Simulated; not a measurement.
A set of 12 reactions (group exchange), with CCSD(T)/CBS values in kJ/mol:

| reaction | ΔE |
| --- | --- |
| `CBF` + `BC` → `BCBC` + H–F | 127.1 |
| `[BH2][Al]([CH3])[CH3]` + `C=C` → `C=[CH][Al]([CH3])[CH3]` + BH₃ | -37.2 |
| `B[CH2][GeH2][SiH3]` + `C[O][SnH3]` → `[SiH3]C[O][SnH3]` + `B[CH2][GeH3]` | 31.7 |
| `C[Se][SiH3]` + `C=NC(F)OC` → `CO[SiH2][Se]C` + `C=NCF` | -135.5 |
| `C[Si](O)(O)[SiH3]` + `N/C=C(\N)F` → `C[Si](N)(O)[SiH3]` + `N/C(F)=C\O` | 56.1 |
| `C[CH2][InH][F]` + `CC(C)CF` → `C[CH2][InH][CH](C)C` + `FCF` | 158.2 |
| `F[CH2][GaH][F]` + `[SiH3]Cl` → `F[CH2][GaH][SiH2]Cl` + H–F | 82.5 |
| `[CH3][AlH][TeH]` + `O=C(O)C[SiH3]` → `[SiH3][CH2][AlH][TeH]` + `CC(=O)O` | -19.4 |
| `FC1=CCC=C1` + CH₄ → `CC1=CCC=C1` + H–F | -46.2 |
| `[SiH3][SiH2][SiH2][GeH2][SiH2][SiH3]` + SiH₄ → `[SiH3][SiH2][GeH2][SiH2][SiH3]` + `[SiH3][SiH3]` | 9.8 |
| `C[SiH2]C1=C(F)C1` + `OB[NH][AlH2]` → `C[SiH2]B[NH][AlH2]` + `OC1=C(F)C1` | 269.1 |
| `C=[CH][Ga]([Cl])[Cl]` + SiH₄ → `[SiH3][Ga]([Cl])[Cl]` + `C=C` | -19.8 |

Calculated with an electronic-structure code (gas phase, PBE0-D4/def2-TZVP geometries, no zero-point term in ΔE). CCSD(T)/CBS is the MP2 limit (def2-TZVPP, def2-QZVPP) plus CCSD(T) − MP2 in def2-TZVPP, frozen cores. This one scheme is used for every species. Double bonds are as drawn, so ΔE can hold a change between cis and trans. Functionals use def2-TZVPP. B3LYP here is the variant with VWN-RPA as its local correlation; programs differ in this. def2 core potentials past Kr. For Ga, Ge, In, Se, Sn, Te outer-core shells are correlated without core-valence functions, which leaves a few kJ/mol of doubt a bond. Scalar relativity is left out up to krypton. Each species was taken in one conformer, which may not be the lowest.

(1) Give the mean, mean absolute and largest difference (level minus CCSD(T)/CBS, kJ/mol) for: PBE-D4, PBE0-D4, B3LYP-D4, ωB97X-V, ωB97M-V, B2PLYP, B3LYP, HF/def2-TZVPP, MP2/def2-TZVPP, CCSD/def2-TZVPP, CCSD(T)/def2-TZVPP, HF/def2-QZVPP, SCS-MP2/def2-QZVPP, MP2/CBS(def2). (Best estimate.)

The largest T1 diagnostic in the set is 0.015, for `CC(=O)O` (customary mark 0.02).

CCSD(T)/CBS is a level of theory with its own doubt, and the functionals carry their triple-zeta basis error, so these figures describe this set and don't rank the functionals.

Results:

(1) The program gave:
| level | mean | mean absolute | largest |
| --- | --- | --- | --- |
| PBE-D4 | -1.4 | 8.9 | -27.9 |
| PBE0-D4 | -1.2 | 6.9 | -19.8 |
| B3LYP-D4 | 1.4 | 4.7 | 16.9 |
| ωB97X-V | 2.8 | 6.2 | 17.5 |
| ωB97M-V | 2.3 | 4.6 | 15.5 |
| B2PLYP | 3.3 | 5.6 | 16.7 |
| B3LYP | 3.9 | 9.0 | 24.8 |
| HF/def2-TZVPP | 7.3 | 12.6 | 33.1 |
| MP2/def2-TZVPP | 0.4 | 4.9 | -10.5 |
| CCSD/def2-TZVPP | 1.5 | 3.7 | 8.4 |
| CCSD(T)/def2-TZVPP | 0.9 | 3.2 | -8.9 |
| HF/def2-QZVPP | 7.5 | 13.1 | 35.5 |
| SCS-MP2/def2-QZVPP | 1.6 | 4.8 | 14.6 |
| MP2/CBS(def2) | -0.4 | 5.3 | 13.1 |

Wall-clock times of runs on species here (2 to 20 atoms): PBE-D4/def2-TZVPP single point (44 runs), 0.2 to 7.5 s each on 2 to 4 threads, plus one NVIDIA H100 GPU for 6 of the runs; wB97X-V/def2-TZVPP single point (44 runs), 0.4 to 19 s each on 2 to 4 threads, plus one NVIDIA H100 GPU for 6 of the runs; MP2/def2-QZVPP single point (34 runs), 5 to 42 s each on 2 to 4 threads, plus one NVIDIA H100 GPU for 7 of the runs; PBE0-D4/def2-TZVP vibrational analysis (31 runs), 1.2 s to 4.7 min each on 2 to 4 threads, plus one NVIDIA H100 GPU for 2 of the runs. They ran on various AMD EPYC, Arm Neoverse and Intel Xeon processors (where recorded). Some hosts and some GPUs were shared, and the program was a development build.
